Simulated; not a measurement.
Values are calculated unless marked as measured or tabulated.
Q: Neutral darmstadtium, configuration [Rn] 5f14 6d9 7s1 (a chosen configuration; the ground configuration is not known). Code: a radial shooting solver on a logarithmic mesh with Libxc functionals. Model: Dirac Kohn-Sham, exchange-only PBE, spin-unpolarised, spherical densities, point nucleus; open shells fill j = l - 1/2 first. Some entries of the table are withheld. Estimate them.

orbital,occ.,eigenvalue (hartree),<r^2> (bohr^2),<1/r> (bohr^-1)
1s1/2,2,-6743.097,0.0001481,182.8
2s1/2,2,-1357.919,0.002115,48.51
2p1/2,2,-1314.238,0.001384,48.11
2p3/2,4,-952.8621,0.002538,28.13
3s1/2,2,-361.3734,0.01398,16.96
3p1/2,2,-342.0679,0.01232,16.76
3p3/2,4,-255.0131,0.01832,11.43
3d3/2,4,-227.7619,0.01343,11.33
3d5/2,6,-212.6348,0.01495,10.53
4s1/2,2,-101.8227,(1),7.187
4p1/2,2,-92.80912,0.06165,7.038
4p3/2,4,-68.19782,0.08603,5.229
4d3/2,4,-55.02600,0.08195,(2)
4d5/2,6,-50.99933,0.08892,(3)
4f5/2,6,-33.69008,0.07674,(4)
4f7/2,8,-32.51494,0.07981,(5)
5s1/2,2,-25.67432,0.2462,3.299
5p1/2,2,(6),0.2578,(7)
5p3/2,4,(8),0.3573,(9)
5d3/2,4,-9.40258,0.4079,2.264
5d5/2,6,-8.41774,0.4440,2.145
6s1/2,2,-4.30867,1.059,1.439
6p1/2,2,-2.97261,1.239,1.314
5f5/2,6,-2.07894,0.6498,1.750
5f7/2,8,-1.88240,0.6836,1.703
6p3/2,4,-1.62430,1.899,1.008
7s1/2,1,-0.26978,8.259,0.4787
6d3/2,4,-0.23119,4.095,0.7071
6d5/2,5,-0.14426,5.203,0.6375

A: 
(1) 4s1/2 <r^2> (bohr^2): 0.06308
(2) 4d3/2 <1/r> (bohr^-1): 5.061
(3) 4d5/2 <1/r> (bohr^-1): 4.772
(4) 4f5/2 <1/r> (bohr^-1): 4.556
(5) 4f7/2 <1/r> (bohr^-1): 4.448
(6) 5p1/2 eigenvalue (hartree): -21.77299
(7) 5p1/2 <1/r> (bohr^-1): 3.172
(8) 5p3/2 eigenvalue (hartree): -14.84213
(9) 5p3/2 <1/r> (bohr^-1): 2.471

Run time: the run behind this needed 0.22 s of wall time on one thread (processor not recorded).
